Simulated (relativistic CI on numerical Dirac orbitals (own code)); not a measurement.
## Line list: Electric-dipole lines, Mt IX

These numbers are calculated, not measured: Dirac-Coulomb-Breit CI, orbitals from a KLI potential per configuration, model QED, unscaled Slater integrals (own radial code, finite nucleus).

Configuration list (outside the closed core [Xe] 4f14 5d10): 5f14.6s2.6p6.6d, 5f14.6s2.6p6.7s, 5f14.6s2.6p6.6f, 5f14.6s2.6p6.7p, 5f14.6s2.6p5.6d2, 5f14.6s2.6p6.6g, 5f14.6s2.6p6.7d, 5f14.6s2.6p6.8s, 5f13.6s2.6p6.6d2, 5f14.6s2.6p6.8p, 5f14.6s2.6p5.6d.6f, 5f14.6s2.6p6.5g, 5f14.6s2.6p6.7f, 5f13.6s2.6p6.6d.7s, 5f14.6s2.6p5.6d.7s, 5f13.6s2.6p6.6d.5g, 5f14.6s2.6p6.9s, 5f14.6s.6p6.6d2, 5f14.6s2.6p5.6d.6g, 5f13.6s2.6p6.6d.7p, 5f14.6s2.6p5.6d.7p. Double excitations out of closed p, d and f shells are left out; levels of such configurations are missing from the list, as are those of other unlisted configurations, and high levels can miss mixing partners.

```tsv
λ vac (Å)	Lower	Upper	A (s⁻¹)	E lower (cm⁻¹)	E upper (cm⁻¹)
142.26	5f14.6s2.6p6.6d 2D_3/2 [1]	5f14.6s2.6p5.6d2 2D°_3/2 [264]	6.58e+11	0	702929
143.27	5f14.6s2.6p6.6d 2D_5/2 [2]	5f14.6s2.6p5.6d2 2P°_3/2 [315]	3.93e+11	27680	725647
143.32	5f14.6s2.6p6.6d 2D_5/2 [2]	5f14.6s2.6p5.6d2 2F°_7/2 [314]	3.95e+11	27680	725424
144.06	5f14.6s2.6p6.6d 2D_5/2 [2]	5f14.6s2.6p5.6d2 2D°_5/2 [309]	1.67e+11	27680	721848
144.06	5f14.6s2.6p6.6d 2D_3/2 [1]	5f14.6s2.6p5.6d2 2P°_1/2 [256]	3.14e+11	0	694134
144.69	5f14.6s2.6p6.6d 2D_5/2 [2]	5f14.6s2.6p5.6d2 2F°_5/2 [298]	3.57e+11	27680	718790
151.94	5f14.6s2.6p6.6d 2D_3/2 [1]	5f14.6s2.6p5.6d2 4G°_5/2 [223]	1.58e+11	0	658160
180.64	5f14.6s2.6p6.6d 2D_3/2 [1]	5f14.6s2.6p6.7f 2F°_5/2 [151]	1.19e+11	0	553578
189.57	5f14.6s2.6p6.6d 2D_5/2 [2]	5f14.6s2.6p6.7f 2F°_7/2 [153]	1.04e+11	27680	555188
192.63	5f14.6s2.6p6.7s 2S_1/2 [3]	5f13.6s2.6p6.6d.7s 2P°_1/2 [195]	1.89e+11	102341	621474
194.00	5f14.6s2.6p6.7s 2S_1/2 [3]	5f13.6s2.6p6.6d.7s 2P°_3/2 [192]	2.33e+11	102341	617794
196.35	5f14.6s2.6p6.6d 2D_5/2 [2]	5f13.6s2.6p6.6d2 2D°_5/2 [138]	2.79e+11	27680	536976
196.48	5f14.6s2.6p6.6d 2D_3/2 [1]	5f14.6s2.6p5.6d.7s 2D°_5/2 [116]	4.14e+10	0	508968
197.37	5f14.6s2.6p6.6d 2D_3/2 [1]	5f13.6s2.6p6.6d2 2F°_5/2 [114]	1.76e+11	0	506654
198.57	5f14.6s2.6p6.6d 2D_3/2 [1]	5f13.6s2.6p6.6d2 2F°_5/2 [109]	5.12e+10	0	503604
200.11	5f14.6s2.6p6.6d 2D_3/2 [1]	5f13.6s2.6p6.6d2 2P°_1/2 [104]	2.78e+11	0	499722
201.00	5f14.6s2.6p6.6d 2D_5/2 [2]	5f13.6s2.6p6.6d2 2P°_3/2 [127]	1.36e+11	27680	525198
201.79	5f14.6s2.6p6.6d 2D_3/2 [1]	5f13.6s2.6p6.6d2 2D°_3/2 [98]	1.09e+11	0	495553
201.87	5f14.6s2.6p6.6d 2D_5/2 [2]	5f13.6s2.6p6.6d2 2F°_7/2 [125]	4.41e+10	27680	523059
202.45	5f14.6s2.6p6.6d 2D_5/2 [2]	5f13.6s2.6p6.6d2 2F°_7/2 [124]	8.98e+10	27680	521634
232.19	5f14.6s2.6p6.7p 2P°_3/2 [5]	5f14.6s2.6p5.6d.7p 2D_5/2 [271]	6.55e+10	276584	707266
235.05	5f14.6s2.6p6.7p 2P°_3/2 [5]	5f14.6s2.6p5.6d.7p 2P_3/2 [262]	7.22e+10	276584	702022
237.87	5f14.6s2.6p6.6d 2D_3/2 [1]	5f14.6s2.6p5.6d2 2F°_5/2 [33]	6.86e+10	0	420397
238.72	5f14.6s2.6p6.6d 2D_5/2 [2]	5f14.6s2.6p5.6d2 2D°_5/2 [45]	6.00e+10	27680	446590
242.40	5f14.6s2.6p6.6d 2D_3/2 [1]	5f14.6s2.6p5.6d2 2D°_3/2 [31]	5.07e+10	0	412543
244.19	5f14.6s2.6p6.6d 2D_5/2 [2]	5f14.6s2.6p5.6d2 2F°_7/2 [41]	4.30e+10	27680	437201
262.48	5f14.6s2.6p5.6d2 4D°_3/2 [7]	5f14.6s2.6p5.6d.6f 4F_5/2 [289]	4.12e+10	334501	715477
263.29	5f14.6s2.6p5.6d2 4F°_5/2 [8]	5f14.6s2.6p5.6d.6f 4G_7/2 [310]	6.79e+10	342229	722043
264.86	5f14.6s2.6p5.6d2 2F°_7/2 [10]	5f14.6s2.6p5.6d.6f 2G_9/2 [318]	4.76e+10	348305	725861
267.45	5f14.6s2.6p5.6d2 4G°_9/2 [14]	5f14.6s2.6p5.6d.6f 4G_11/2 [337]	3.45e+10	365861	739765
267.59	5f14.6s2.6p5.6d2 4D°_1/2 [6]	5f14.6s2.6p5.6d.6f 4F_3/2 [273]	7.04e+10	333654	707363
269.09	5f14.6s2.6p5.6d2 4G°_9/2 [14]	5f14.6s2.6p5.6d.6f 2H_11/2 [334]	6.75e+10	365861	737490
270.55	5f14.6s2.6p5.6d2 4G°_11/2 [18]	5f14.6s2.6p5.6d.6f 4H_13/2 [344]	6.36e+10	373924	743542
271.17	5f14.6s2.6p5.6d2 4D°_7/2 [15]	5f14.6s2.6p5.6d.6f 4F_9/2 [333]	4.61e+10	366299	735073
273.12	5f14.6s2.6p5.6d2 2H°_11/2 [25]	5f14.6s2.6p5.6d.6f 2I_13/2 [384]	1.37e+11	396636	762770
274.36	5f14.6s2.6p5.6d2 4G°_11/2 [18]	5f14.6s2.6p5.6d.6f 4H_13/2 [336]	5.97e+10	373924	738410
275.46	5f14.6s2.6p5.6d2 2G°_9/2 [24]	5f14.6s2.6p5.6d.6f 4G_11/2 [367]	5.29e+10	392892	755921
277.72	5f14.6s2.6p5.6d2 2G°_9/2 [24]	5f13.6s2.6p6.6d.7p 4G_11/2 [361]	4.24e+10	392892	752970
292.08	5f14.6s2.6p5.6d2 4G°_9/2 [14]	5f14.6s2.6p5.6d.6f 2H_11/2 [276]	2.89e+10	365861	708235
293.26	5f14.6s2.6p5.6d2 4D°_5/2 [12]	5f14.6s2.6p5.6d.6f 2F_7/2 [258]	3.31e+10	357932	698932
487.75	5f14.6s2.6p6.7p 2P°_1/2 [4]	5f14.6s2.6p6.7d 2D_3/2 [27]	1.70e+10	197926	402951
573.91	5f14.6s2.6p6.7s 2S_1/2 [3]	5f14.6s2.6p6.7p 2P°_3/2 [5]	9.14e+09	102341	276584
629.54	5f14.6s2.6p6.6f 2F°_5/2 [9]	5f14.6s2.6p6.5g 2G_7/2 [112]	9.92e+09	347174	506021
656.07	5f14.6s2.6p6.6f 2F°_7/2 [11]	5f14.6s2.6p6.5g 2G_9/2 [111]	7.81e+09	353127	505551
729.30	5f14.6s2.6p6.7p 2P°_3/2 [5]	5f14.6s2.6p6.7d 2D_5/2 [32]	1.02e+10	276584	413701
```

Terms are leading LS components. Brackets give the number of a level in order of energy, since labels repeat. The list gives strong lines, with weight on those to low levels, without lines whose two gauges differ by over a factor of 2.5, among the lowest 400 of 889 levels, so that lines to higher ones, which can be the strongest, are missing. Levels whose partners in the same complex of configurations lie outside the list can be far off, and so can their lines. Rates are taken at the computed energies, electric ones in the length gauge.

At this charge configurations can still be misplaced by up to about 7 % of their energy. Levels and lines within the n = 5 or 6 shells can be off by up to 10 % or somewhat more, and those that change n by about 2 %, since core polarisation is missing. Levels that differ in their count of f electrons can be misplaced by several ten thousand cm⁻¹, since the correlation energy of f electrons is missing or only estimated; rates across such gaps can be off by orders of magnitude.

LS names give the leading component of a level, which can be under half, so a name can repeat, a term be missing and a line seem to break the LS rules.

Run time: the run behind this needed 4.7 s of wall time on one thread of AMD EPYC 7R43 (Zen 3). The host was shared with other jobs, which can slow a run.
